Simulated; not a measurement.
Program: an electronic-structure code.

Input file:

```yaml
accuracy: low
crystal:
  lattice:
    - [7.741753, 0.0, 0.0]
    - [0.0, 7.741753, 0.0]
    - [0.0, 0.0, 7.741753]
  atoms:
    - { symbol: O, position: [0.36005756, 0.58387857, 0.0386111] }
    - { symbol: C, position: [0.49779641, 0.64550061, 0.01676887] }
    - { symbol: O, position: [1.07768974, 0.79704888, 0.68462743] }
    - { symbol: C, position: [1.20238259, 0.79679459, 0.75761552] }
    - { symbol: O, position: [0.26935487, -0.03530332, 0.20506187] }
    - { symbol: C, position: [0.20268591, 0.09160567, 0.16688413] }
    - { symbol: O, position: [0.05677261, 0.23925683, 0.72329082] }
    - { symbol: C, position: [0.19503274, 0.23287822, 0.69292954] }
    - { symbol: O, position: [0.69707737, -0.05632204, 0.36858988] }
    - { symbol: C, position: [0.78587582, 0.04731313, 0.42185388] }
    - { symbol: O, position: [0.71089498, 0.07034455, 0.90011621] }
    - { symbol: C, position: [0.72781493, 0.22058133, 0.88115653] }
    - { symbol: O, position: [1.02860085, 0.5335358, 0.20186976] }
    - { symbol: C, position: [0.91158931, 0.52440488, 0.12732474] }
    - { symbol: O, position: [0.424302, 0.67316095, 0.45088106] }
    - { symbol: C, position: [0.36706043, 0.54414848, 0.41371623] }
basis:
  ecutwfc: 420.0
kpoints:
  mp_grid: { grid: [1, 1, 1] }
hamiltonian:
  xc: pbe
  dispersion: d3bj
scf:
  occupations: { method: fermi_dirac, width: 0.02 }
  lower_state_search: "off"
  max_iter: 83
md:
  timestep: 1
  n_steps: 25
  ensemble: nvt_langevin
  initial_velocities: maxwell_boltzmann
  seed: 626459
  friction: 0.05
```

Run as:

```bash
$ dft run input.yaml --threads 1 --pin off --max-ram 3072MiB --backend cpu --events-out ev --progress --plain --runs-dir out
```

Task: What happens when this is run?

Result: The program refused the input.

```
Error: invalid value for `md.temperature`: is required — the nvt_* ensembles, npt_langevin and the maxwell_boltzmann velocity draw need a target temperature in K
```

Time and hardware: the PBE-D3(BJ) dynamics run behind this (16 atoms in its input) lasted 0.02 s of wall time on one thread of Arm Neoverse V2. The host was shared, so the time is rough. The program was a development build.
